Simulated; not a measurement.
Reactions of `COBS`.

Computed with an electronic-structure code on PBE0-D4/def2-TZVP structures; ΔE is electronic, products minus reactants. CBS: MP2 limit from def2 TZ/QZ plus the TZ coupled-cluster correction, frozen cores. This one scheme is used for every species, atoms too. Functionals use def2-TZVPP. B3LYP here is the variant with VWN-RPA as its local correlation; programs differ in this. No spin–orbit coupling; open shells (•) take unrestricted orbitals. Spin–orbit coupling would lower the free atoms: a little for F. Elements past krypton have def2 core potentials. For Br, Nb, Sn outer-core shells are correlated without core-valence functions, so the limit isn't a true one: a few kJ/mol of doubt a bond, and 10 to 20 or more in all where bonds break to atoms. Scalar relativity is left out up to krypton. One conformer a species, not always the lowest.

| reaction | CCSD(T)/CBS(def2) (kcal/mol) |
| --- | --- |
| `COBS` + `CB[SiH2]S` → `CB[SiH2]SC` + `OBS` | -9.2 |
| `COBS` + H₂ → `BS` + CH₃OH | ? |
| `COBS` + HCl → `SBCl` + CH₃OH | ? |
| `COBS` + H₂ → `BOC` + H₂S | 12.8 |
| `COBS` + `[NH]=[Nb]([OH])([OH])[F]` → `C[O][Nb](=[NH])([OH])[F]` + `OBS` | -1.2 |
| `COBS` + `C=C[Si](O)(O)S` → `COB(S)S` + `C=C[SiH](O)O` | ? |
| `COBS` + `CCBr` → `CC(Br)BS` + CH₃OH | 28.3 |
| `COBS` + F• → `CO[B]S`• + H–F | -32.4 |
| `COBS` + `[Cl][SnH2][Cl]` → `COBCl` + `[SH][SnH2][Cl]` | 1.5 |
| `COBS` + `[OH][AlH][Cl]` → `SB[O][AlH][Cl]` + CH₃OH | 1.1 |

Fill in the missing values. (Estimate.)

The calculation gave: `COBS` + H₂ → `BS` + CH₃OH: +25.1 kcal/mol; `COBS` + HCl → `SBCl` + CH₃OH: +10.4 kcal/mol; `COBS` + `C=C[Si](O)(O)S` → `COB(S)S` + `C=C[SiH](O)O`: +1.8 kcal/mol.

Largest T1 diagnostic: 0.021, for `[NH]=[Nb]([OH])([OH])[F]`.

Wall-clock times of runs on species here (2 to 14 atoms): PBE0-D4/def2-TZVPP single point (25 runs), 0.05 to 9.5 s each on 2 to 4 threads, plus one NVIDIA H100 GPU for one of the runs; PBE0-D4/def2-TZVP vibrational analysis (20 runs), 0.15 s to 4.3 min each on 2 to 4 threads. They ran on various AMD EPYC, Arm Neoverse and Intel Xeon processors (where recorded). Some hosts and some GPUs were shared, and the program was a development build.
